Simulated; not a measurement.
**Nudged elastic band run: AlF3H2O2**

input.yaml

```yaml
crystal:
  periodic: [false, false, false]
  atoms:
    - { symbol: Al, position_ang: [-1.022, 0.015223, -0.229875] }
    - { symbol: F, position_ang: [-0.641322, -1.369011, 0.659715] }
    - { symbol: F, position_ang: [-1.556855, -0.215506, -1.776596] }
    - { symbol: F, position_ang: [-1.532733, 1.340132, 0.633405] }
    - { symbol: H, position_ang: [1.072597, -1.117791, 0.552752] }
    - { symbol: O, position_ang: [1.753081, -0.498219, 0.180028] }
    - { symbol: O, position_ang: [0.86487, 0.541676, -0.298934] }
    - { symbol: H, position_ang: [1.06246, 1.303395, 0.279506] }
basis:
  gaussian: { orbitals: def2-SVP }
hamiltonian:
  xc: r2scan
neb:
  order_check: false
  images: 5
  f_tol: 0.03
  max_iterations: 10
  final_atoms:
    - { symbol: Al, position_ang: [-0.52751607, 0.14857929, -0.07585938] }
    - { symbol: F, position_ang: [-0.65559525, -1.77478655, 0.5550334] }
    - { symbol: F, position_ang: [-1.03919714, -0.08545216, -1.63794068] }
    - { symbol: F, position_ang: [-1.56801645, 0.74790613, 1.06835487] }
    - { symbol: H, position_ang: [0.12777064, -1.96130036, 1.03606541] }
    - { symbol: O, position_ang: [1.21823586, 0.00967824, 0.24748073] }
    - { symbol: O, position_ang: [0.98434767, 1.44307166, -0.17208018] }
    - { symbol: H, position_ang: [1.46006875, 1.47220274, -1.02105317] }
  initial_path:
    images:
      - { positions_ang: [[-1.022, 0.015223, -0.229875], [-0.641322, -1.369011, 0.659715], [-1.556855, -0.215506, -1.776596], [-1.532733, 1.340132, 0.633405], [1.072597, -1.117791, 0.552752], [1.753081, -0.498219, 0.180028], [0.86487, 0.541676, -0.298934], [1.06246, 1.303395, 0.279506]] }
      - { positions_ang: [[-0.96356324, 0.05705188, -0.22912517], [-0.55923244, -1.41675019, 0.7741877], [-1.43641161, -0.26931628, -1.76152045], [-1.62140226, 1.30841563, 0.59413606], [0.91476185, -1.16074901, 0.49441538], [1.58822666, -0.47847297, 0.00188051], [0.84494619, 0.62836063, -0.12188784], [1.23277285, 1.3313593, 0.24791481]] }
      - { positions_ang: [[-0.90512648, 0.09888077, -0.22837534], [-0.47714287, -1.46448937, 0.8886604], [-1.31596822, -0.32312655, -1.7464449], [-1.71007153, 1.27669927, 0.55486713], [0.7569267, -1.20370703, 0.43607877], [1.42337232, -0.45872695, -0.17626698], [0.82502238, 0.71504526, 0.05515832], [1.4030857, 1.3593236, 0.21632361]] }
      - { positions_ang: [[-0.84668972, 0.14070965, -0.22762551], [-0.39505331, -1.51222856, 1.00313309], [-1.19552483, -0.37693683, -1.73136936], [-1.79874079, 1.2449829, 0.51559819], [0.59909154, -1.24666504, 0.37774215], [1.25851798, -0.43898092, -0.35441447], [0.80509857, 0.80172989, 0.23220448], [1.57339856, 1.3872879, 0.18473242]] }
      - { positions_ang: [[-0.7402985, 0.14333286, -0.1770368], [-0.48190062, -1.59974789, 0.85376653], [-1.1434156, -0.27977527, -1.70022646], [-1.72183268, 1.07929065, 0.69985042], [0.44198458, -1.48487682, 0.59718324], [1.24509061, -0.28942787, -0.15378274], [0.86484827, 1.01551048, 0.09744293], [1.53562195, 1.41559285, -0.21719611]] }
      - { positions_ang: [[-0.63390729, 0.14595608, -0.12644809], [-0.56874794, -1.68726722, 0.70439997], [-1.09130637, -0.18261372, -1.66908357], [-1.64492457, 0.91359839, 0.88410264], [0.28487761, -1.72308859, 0.81662432], [1.23166324, -0.13987481, 0.046849], [0.92459797, 1.22929107, -0.03731863], [1.49784535, 1.4438978, -0.61912464]] }
      - { positions_ang: [[-0.52751607, 0.14857929, -0.07585938], [-0.65559525, -1.77478655, 0.5550334], [-1.03919714, -0.08545216, -1.63794068], [-1.56801645, 0.74790613, 1.06835487], [0.12777064, -1.96130036, 1.03606541], [1.21823586, 0.00967824, 0.24748073], [0.98434767, 1.44307166, -0.17208018], [1.46006875, 1.47220274, -1.02105317]] }
```

Run as:

```bash
$ dft run input.yaml --threads 2 --pin off --max-ram 3072MiB --backend cpu --events-out ev --progress --plain --runs-dir out
```

Output, in part (warnings, iteration lines):

```
NEB end point (image 0): max|allowed force component| = 2.456e-2 eV/Å (the criterion of neb.relax_end_points is 1.000e-2)
NEB end point (image 6): max|allowed force component| = 2.385e-2 eV/Å (the criterion of neb.relax_end_points is 1.000e-2)
NEB iter   1: max|band force component| = 7.544e0 eV/Å  barrier→ = 2.4427 eV  barrier← = 1.3664 eV  Δτ_max = 0.1995 Å  (188 SCF iters)
NEB iter   2: max|band force component| = 2.401e0 eV/Å  barrier→ = 1.5125 eV  barrier← = 0.4362 eV  Δτ_max = 0.1988 Å  (159 SCF iters)
NEB iter   3: max|band force component| = 1.769e0 eV/Å  barrier→ = 1.3285 eV  barrier← = 0.2521 eV  Δτ_max = 0.1479 Å  (158 SCF iters)
NEB iter   4: max|band force component| = 7.866e-1 eV/Å  barrier→ = 1.2426 eV  barrier← = 0.1663 eV  Δτ_max = 0.1264 Å  (153 SCF iters)
NEB iter   5: max|band force component| = 5.619e-1 eV/Å  barrier→ = 1.1898 eV  barrier← = 0.1134 eV  Δτ_max = 0.2000 Å  (146 SCF iters)
NEB iter   6: max|band force component| = 5.457e-1 eV/Å  barrier→ = 1.1780 eV  barrier← = 0.1016 eV  Δτ_max = 0.0539 Å  (157 SCF iters)
NEB iter   7: max|band force component| = 4.314e-1 eV/Å  barrier→ = 1.1734 eV  barrier← = 0.0970 eV  CI = image 4  Δτ_max = 0.0773 Å  (149 SCF iters)
NEB iter   8: max|band force component| = 3.380e-1 eV/Å  barrier→ = 1.1733 eV  barrier← = 0.0969 eV  CI = image 4  Δτ_max = 0.0249 Å  (145 SCF iters)
NEB iter   9: max|band force component| = 1.535e-1 eV/Å  barrier→ = 1.1733 eV  barrier← = 0.0969 eV  CI = image 4  Δτ_max = 0.0136 Å  (148 SCF iters)
NEB iter  10: max|band force component| = 7.129e-2 eV/Å  barrier→ = 1.1730 eV  barrier← = 0.0967 eV  CI = image 4  Δτ_max = 0.0140 Å  (142 SCF iters)
Error: NEB band did not converge after 10 iterations: max|band force component| = 7.13e-2 eV/Å (threshold 3.0e-2); raise `neb.max_iterations` in a new run, which can start from the last band evaluated (`neb.initial_path`, with `crystal.atoms` and `neb.final_atoms` set to its first and last images), …
```

The run ended unconverged. The band didn't meet its force threshold, so its energies are provisional: the largest band force was still 0.07 eV/Å, and over the last iterations the top stayed at 1.17 eV. The orbitals stay closed-shell, which can raise the energy where a bond breaks towards radicals; this wasn't checked here.

Final band (atoms are numbered from 1 in the order of the input):

```tsv
image	path coordinate (Å)	energy (eV)	H5–O6 (Å)	Al1–O6 (Å)	F2–H5 (Å)
0	0.00	0.00	0.99	2.85	1.74
1	0.63	0.08	0.99	2.86	1.72
2	1.26	0.12	1.00	2.64	1.64
3	1.88	0.80	1.08	2.13	1.42
4	2.51	1.17	1.57	1.84	1.00
5	3.18	1.13	1.94	1.79	0.95
6	3.84	1.08	2.39	1.78	0.94
```

The run took 2.8 min on 2 threads of Arm Neoverse V1 (shared host), peak memory 0.16 GiB.
